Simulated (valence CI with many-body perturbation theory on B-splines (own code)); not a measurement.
## Missing levels of Og13+

Method: valence CI with perturbative core correlation (CI+MBPT): five valence electrons over a frozen Dirac-Fock core [Rn] 5f14, radial functions for each j: 7 s, 7 p, 8 d, 6 f, 4 g, 1 h, with the one-electron correlation potential Σ1, the two-electron term Σ2, the three-electron term Σ3, Breit, model QED; selected CI, second order for the rest, scaled by the run's own slope (own B-spline code, finite nucleus).

No measured levels were compared; by estimate terms of the open shell hold to 2 to 4 % of their energy, and close levels can change places. Among the levels kept, up to 1300 cm⁻¹ of a level comes from second order outside the variational space, and about a tenth of that is noise between levels of different J, which matters for small intervals. Excitations out of the core, of the other parity, are not computed and may begin above about 49.9 eV (a cautious bound); beyond it only levels of the ground parity were kept, without lifetimes. The start configuration was taken from a lighter ion of the sequence.

| Level | E (eV) |
| --- | --- |
| (6d3/2^4 6d5/2) J=5/2 | 0.000 |
| (6d3/2^3 6d5/2^2) J=5/2 [a] | ? |
| (6d3/2^3 6d5/2^2) J=7/2 [a] | 8.509 |
| (6d3/2^3 6d5/2^2) J=3/2 [a] | 8.694 |
| (6d3/2^3 6d5/2^2) J=11/2 | 9.022 |
| (6d3/2^3 6d5/2^2) J=9/2 | 9.541 |
| (6d3/2^3 6d5/2^2) J=5/2 [b] | ? |
| (6d3/2^3 6d5/2^2) J=1/2 | ? |
| (6d3/2^3 6d5/2^2) J=7/2 [b] | ? |
| (6d3/2^3 6d5/2^2) J=3/2 [b] | 12.793 |
| (6d3/2^2 6d5/2^3) J=5/2 [a] | 15.199 |
| (6d3/2^2 6d5/2^3) J=7/2 [a] | 16.406 |
| (6d3/2^2 6d5/2^3) J=11/2 | 16.797 |
| (6d3/2^2 6d5/2^3) J=9/2 [a] | ? |
| (6d3/2^2 6d5/2^3) J=1/2 [a] | 17.167 |
| (6d3/2^2 6d5/2^3) J=3/2 [a] | 17.646 |
| (6d3/2^2 6d5/2^3) J=5/2 [b] | 17.723 |
| (6d3/2^2 6d5/2^3) J=13/2 | ? |
| (6d3/2^2 6d5/2^3) J=9/2 [b] | 18.835 |
| (6d3/2^2 6d5/2^3) J=7/2 [b] | 18.893 |

Levels are named by their leading jj configuration (3d3/2^4 stands for four electrons in 3d with j = 3/2), which in mixed levels can hold well under half, so a name can repeat and another be missing. Letters in brackets count levels of one name in rising energy.

(1) The levels stand in rising order. What does the calculation give for the missing energies?

## Answers

(1) (6d3/2^3 6d5/2^2) J=5/2 [a] 6.734; (6d3/2^3 6d5/2^2) J=5/2 [b] 9.852; (6d3/2^3 6d5/2^2) J=1/2 10.194; (6d3/2^3 6d5/2^2) J=7/2 [b] 10.642; (6d3/2^2 6d5/2^3) J=9/2 [a] 16.917; (6d3/2^2 6d5/2^3) J=13/2 17.757.

The calculation behind this took 25 min of wall time on one thread of Intel Xeon at 2.3 GHz. The host was shared with other jobs.
